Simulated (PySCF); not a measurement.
# Mayer bond orders and bond lengths

In(NMe3)H3, C3H12InN.
Z-matrix (Å and degrees, PBE0-D3(BJ)/def2-SVP geometry), rows numbered from 1:
```
In
N   1  2.4050
C   2  1.4595  1  107.75
C   2  1.4593  1  108.10  3   120.02
C   2  1.4594  1  107.86  3  -119.88
H   3  1.1071  2  111.32  1  -179.79
H   3  1.0990  2  109.71  1    59.71
H   3  1.0989  2  109.70  1   -59.19
H   4  1.0990  2  109.71  1   -58.99
H   4  1.0990  2  109.70  1    59.93
H   4  1.1071  2  111.32  1  -179.55
H   5  1.0989  2  109.72  1   -59.80
H   5  1.0990  2  109.71  1    59.10
H   5  1.1071  2  111.33  1   179.61
H   1  1.7457  2   96.15  3    58.42
H   1  1.7457  2   96.26  3   -61.54
H   1  1.7457  2   96.40  3   178.38
```

Bond orders from the PBE0/pcSseg-1 (def2-TZVP on In) density (PySCF). Isolated species at its PBE0-D3(BJ)/def2-SVP geometry, gas phase. Atoms past krypton carry effective core potentials; spin–orbit coupling is left out.

Task: Give the Mayer order of every bond, beside its length.

Result: 
```json
{"bond": "In1–N2", "length (Å)": "2.405", "Mayer order": "0.259"}
{"bond": "In1–H15", "length (Å)": "1.746", "Mayer order": "0.935"}
{"bond": "In1–H16", "length (Å)": "1.746", "Mayer order": "0.935"}
{"bond": "In1–H17", "length (Å)": "1.746", "Mayer order": "0.935"}
{"bond": "N2–C3", "length (Å)": "1.459", "Mayer order": "0.928"}
{"bond": "N2–C4", "length (Å)": "1.459", "Mayer order": "0.928"}
{"bond": "N2–C5", "length (Å)": "1.459", "Mayer order": "0.928"}
{"bond": "C3–H6", "length (Å)": "1.107", "Mayer order": "0.956"}
{"bond": "C3–H7", "length (Å)": "1.099", "Mayer order": "0.956"}
{"bond": "C3–H8", "length (Å)": "1.099", "Mayer order": "0.956"}
{"bond": "C4–H9", "length (Å)": "1.099", "Mayer order": "0.956"}
{"bond": "C4–H10", "length (Å)": "1.099", "Mayer order": "0.956"}
{"bond": "C4–H11", "length (Å)": "1.107", "Mayer order": "0.956"}
{"bond": "C5–H12", "length (Å)": "1.099", "Mayer order": "0.956"}
{"bond": "C5–H13", "length (Å)": "1.099", "Mayer order": "0.956"}
{"bond": "C5–H14", "length (Å)": "1.107", "Mayer order": "0.956"}
```

Task: Sum the orders of all bonds at each heavy atom with more than one neighbour.

Result: In1 3.064, N2 3.043, C3 3.796, C4 3.796, C5 3.796. Orders between atoms that aren't bonded are not in these sums.

The Mayer order sums products of elements of PS (density times overlap matrix) between the two atoms' basis functions, so it depends on the basis set.

Timing: the PBE0/pcSseg-1 In:def2-TZVP NMR shielding run behind this (17 atoms in its input) took 44 s of wall time on one thread of Arm Neoverse N1, with a peak memory of 1 GiB. The host was shared with other jobs.
